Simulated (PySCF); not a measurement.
This PySCF input asks for the NMR shieldings of SMILES FC([Si@@H](N)C[SiH3])(F)F, C$_{2}$H$_{8}$F$_{3}$NSi$_{2}$; the geometry comes from GFN2-xTB.

```python
import basis_set_exchange as bse
import numpy as np
from pyscf import gto, dft
from pyscf.prop import nmr

atoms = """
N    -1.725122   -1.690454    0.025621
Si   -0.650514   -0.460584    0.549989
C     1.071841   -0.724133   -0.170054
Si    2.278226    0.746432    0.007867
C    -1.429949    1.104832   -0.296843
F    -1.019518    2.257060    0.275600
F    -2.780580    1.122120   -0.220834
F    -1.136902    1.221128   -1.607682
H    -2.719327   -1.525420   -0.006907
H    -1.532399   -2.658435    0.222442
H    -0.641826   -0.112938    1.977015
H     0.976688   -0.963137   -1.229898
H     1.514801   -1.600621    0.300863
H     3.566379    0.332399   -0.558163
H     2.449933    1.050564    1.430921
H     1.770668    1.910130   -0.711349
"""
names = dict.fromkeys(["N", "Si", "C", "F", "H"], "pcSseg-1")
basis = {el: gto.basis.parse(bse.get_basis(n, elements=[el], fmt="nwchem")) for el, n in names.items()}
mol = gto.M(atom=atoms, basis=basis, charge=0, verbose=0)
mf = dft.RKS(mol, xc="PBE0")
mf.grids.level = 2
mf.grids.alignment = dft.numint.BLKSIZE   # the property module wants whole blocks of grid points
mf.conv_tol = 1e-9
mf.kernel()

calc = nmr.RKS(mf)   # GIAO
C = mf.mo_coeff
Co = C[:, mf.mo_occ > 0]
resp = mf.gen_response(singlet=True, hermi=2)
def vind(x):   # induced exchange potential for any number of trial vectors
    d = np.einsum("pi,xij,qj->xpq", C, 2 * x.reshape(-1, C.shape[1], Co.shape[1]), Co, optimize=True)
    return np.einsum("xpq,pi,qj->xij", resp(d - d.transpose(0, 2, 1)), C, Co, optimize=True).ravel()
mo1, _ = nmr.rhf.solve_mo1(calc, with_cphf=vind)
sigma = calc.kernel(mo1)
for i, s in enumerate(sigma):   # ppm
    print("%2d %-2s %9.2f" % (i, mol.atom_pure_symbol(i), np.trace(s) / 3))
```

Task: Give the expected output.

Result: 
```
 0 N     254.19
 1 Si    369.47
 2 C     195.17
 3 Si    427.02
 4 C      48.36
 5 F     246.18
 6 F     253.93
 7 F     253.31
 8 H      30.71
 9 H      31.33
10 H      26.60
11 H      31.41
12 H      31.66
13 H      27.62
14 H      27.75
15 H      27.61
```

These numbers come from an equivalent density-fitted implementation of the same equations, which agrees with the script to about 0.01 ppm for H and up to a few tenths of a ppm for heavy atoms, so last digits may differ.

Task: Turn these shieldings into chemical shifts. References, each an isolated molecule treated in the same way: ¹⁵N (σ = 267.73 ppm) vs NH3; ²⁹Si (σ = 349.16 ppm), ¹³C (σ = 186.93 ppm), ¹H (σ = 31.72 ppm) vs TMS; CFCl3 for ¹⁹F (σ = 170.95 ppm).

Result: Averaging equivalent atoms: N 0: 13.5; Si 1: -20.3; Si 3: -77.9; C 4: 138.6; C 2: -8.2; F 5/6/7: -80.2; H 10: 5.11; H 13/14/15: 4.06; H 8/9: 0.70; H 11: 0.30; H 12: 0.05 ppm. Unscaled 19F shifts against computed CFCl3 carry errors that often reach 10 to 50 ppm. Experimental scales use liquid or dissolved standards, which lie at an offset from isolated NH3 (liquid NH3: subtract about 20 ppm).

Size and cost of the density-fitted run: 190 basis functions, 66 s wall time on 1 thread of an Arm Neoverse N1, shared host; peak memory 0.84 GiB.
